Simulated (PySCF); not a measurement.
A PySCF script (with the pyscf-properties extension) for the NMR shieldings of `C[SiH2][C]1=C(CF)[CH2][GeH2]1`, C₅H₁₁FGeSi, on a GFN2-xTB geometry:

```python
import basis_set_exchange as bse
import numpy as np
from pyscf import gto, dft
from pyscf.prop import nmr

atoms = """
C     1.903584   -1.869836    0.839728
Si    1.921901   -0.093999    0.170524
C     0.177816    0.619509    0.188746
C    -0.900785    0.305178   -0.545987
C    -1.063184   -0.726314   -1.609670
F     0.098813   -1.411626   -1.867564
C    -2.066888    1.183584   -0.161830
Ge   -0.820827    2.010510    1.175960
H     1.409301   -1.929489    1.805545
H     1.389489   -2.539118    0.157850
H     2.916814   -2.239837    0.962662
H     2.480369   -0.036561   -1.183127
H     2.711492    0.767178    1.069245
H    -1.812796   -1.473120   -1.313525
H    -1.376120   -0.263162   -2.554904
H    -2.408360    1.810133   -0.986399
H    -2.924753    0.618755    0.204245
H    -1.159372    1.801640    2.635690
H    -0.486297    3.475826    1.005349
"""
names = dict.fromkeys(["C", "Si", "F", "Ge", "H"], "pcSseg-1")
basis = {el: gto.basis.parse(bse.get_basis(n, elements=[el], fmt="nwchem")) for el, n in names.items()}
mol = gto.M(atom=atoms, basis=basis, charge=0, verbose=0)
mf = dft.RKS(mol, xc="PBE0")
mf.grids.level = 2
mf.grids.alignment = dft.numint.BLKSIZE   # the property module wants whole blocks of grid points
mf.conv_tol = 1e-9
mf.kernel()

calc = nmr.RKS(mf)   # GIAO
C = mf.mo_coeff
Co = C[:, mf.mo_occ > 0]
resp = mf.gen_response(singlet=True, hermi=2)
def vind(x):   # induced exchange potential for any number of trial vectors
    d = np.einsum("pi,xij,qj->xpq", C, 2 * x.reshape(-1, C.shape[1], Co.shape[1]), Co, optimize=True)
    return np.einsum("xpq,pi,qj->xij", resp(d - d.transpose(0, 2, 1)), C, Co, optimize=True).ravel()
mo1, _ = nmr.rhf.solve_mo1(calc, with_cphf=vind)
sigma = calc.kernel(mo1)
for i, s in enumerate(sigma):   # ppm
    w = np.linalg.eigvalsh((s + s.T) / 2)
    print("%2d %-2s iso %8.1f  s11 %8.1f  s22 %8.1f  s33 %8.1f" % (i, mol.atom_pure_symbol(i), w.mean(), *w))
```

Q: Give the expected output.

A: 
```
 0 C  iso    191.7  s11    186.6  s22    189.9  s33    198.6
 1 Si iso    403.0  s11    377.3  s22    405.6  s33    426.2
 2 C  iso     39.8  s11    -56.2  s22     27.0  s33    148.5
 3 C  iso      9.8  s11   -107.3  s22     13.2  s33    123.6
 4 C  iso     97.8  s11     65.9  s22     78.7  s33    148.8
 5 F  iso    425.0  s11    400.6  s22    411.0  s33    463.6
 6 C  iso    164.1  s11    151.4  s22    153.6  s33    187.3
 7 Ge iso   1473.9  s11   1379.8  s22   1485.0  s33   1556.9
 8 H  iso     31.5  s11     27.2  s22     29.7  s33     37.7
 9 H  iso     31.2  s11     25.9  s22     30.3  s33     37.5
10 H  iso     31.7  s11     27.1  s22     27.9  s33     40.1
11 H  iso     27.1  s11     24.0  s22     25.7  s33     31.4
12 H  iso     27.6  s11     23.7  s22     26.9  s33     32.2
13 H  iso     26.4  s11     22.4  s22     26.8  s33     30.0
14 H  iso     26.4  s11     22.1  s22     27.0  s33     30.0
15 H  iso     29.7  s11     26.1  s22     27.4  s33     35.6
16 H  iso     29.8  s11     26.2  s22     27.4  s33     35.7
17 H  iso     26.7  s11     21.0  s22     21.6  s33     37.4
18 H  iso     26.7  s11     20.9  s22     21.3  s33     37.7
```

These numbers come from an equivalent density-fitted implementation of the same equations, which agrees with the script to about 0.01 ppm for H and up to a few tenths of a ppm for heavy atoms, so last digits may differ.

Relativistic effects, spin–orbit coupling among them, are left out; they matter for Ge and for the light atoms bonded to it.

Size and cost of the density-fitted run: 222 basis functions, 89 s wall time on 1 thread of an Arm Neoverse N1, shared host; peak memory 1.1 GiB.
